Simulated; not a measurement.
Starting geometry of a relaxation: C4H6Si, drawn as C=C[C@H]1[C][SiH2]1.

```xyz
11

C     -2.0141     0.1728    -0.1563
C      0.8871    -0.0461    -1.4636
Si     2.0548     0.1769     0.0140
C      0.3358    -0.5754    -0.1983
C     -0.7807     0.2633     0.3460
H     -2.8162     0.7728     0.2611
H     -2.2317    -0.4965    -0.9834
H      1.9321     1.4071     0.8110
H      2.9778    -0.9206     0.3389
H      0.2531    -1.6814    -0.1558
H     -0.5981     0.9270     1.1864
```
Charge 0, spin multiplicity 1.

**Question.** Where does a relaxation with B3LYP (VWN5)-D3(BJ)/def2-TZVP, restricted take it?

**Answer.** After 25 energy evaluations the energy has fallen by 2.17 eV and it rearranges, SMILES C1[C@H]2[C@@H]3[SiH2][C@@]123. Against the intended bonding: Newly counted as bonds: C1–C2 (3.19 → 1.49 Å), C2–C5 (2.48 → 1.51 Å). The end point (C1): minimum.

Final geometry:
Distances (Å): C1–C2 1.488, C1–C5 1.507, C1–H6 1.087, C1–H7 1.088, C2–Si3 1.793, C2–C4 1.574, C2–C5 1.505, Si3–C4 1.846, Si3–H8 1.480, Si3–H9 1.479, C4–C5 1.486, C4–H10 1.086, C5–H11 1.081; angles (°): C2–C1–C5 60.3, C2–C1–H6 117.9, C2–C1–H7 117.8, C5–C1–H6 117.9, C5–C1–H7 118.1, H6–C1–H7 114.4, C1–C2–Si3 162.0, C1–C2–C4 99.3, C1–C2–C5 60.5, Si3–C2–C4 66.1, Si3–C2–C5 101.8, C4–C2–C5 57.7, C2–Si3–C4 51.2, C2–Si3–H8 120.9, C2–Si3–H9 119.4, C4–Si3–H8 121.3, C4–Si3–H9 120.1, H8–Si3–H9 111.6, C2–C4–Si3 62.7, C2–C4–C5 58.8, C2–C4–H10 121.3, Si3–C4–C5 100.2, Si3–C4–H10 132.0, C5–C4–H10 123.2, C1–C5–C2 59.2, C1–C5–C4 102.5, C1–C5–H11 126.0, C2–C5–C4 63.5, C2–C5–H11 124.7, C4–C5–H11 128.3.

Another start of this set ends 2.41 eV lower at this level (bonds 3 C–C, 6 C–H, 2 C–Si; C2v). Bonds are judged by distance (1.2 times the sum of covalent radii, 1.32 for bridging hydrogen, 1.5 where pieces are held stiffly; atoms across a flat four-ring of two O, N, S or halogen bridges, and doubly bridged s-block atoms, are not joined).
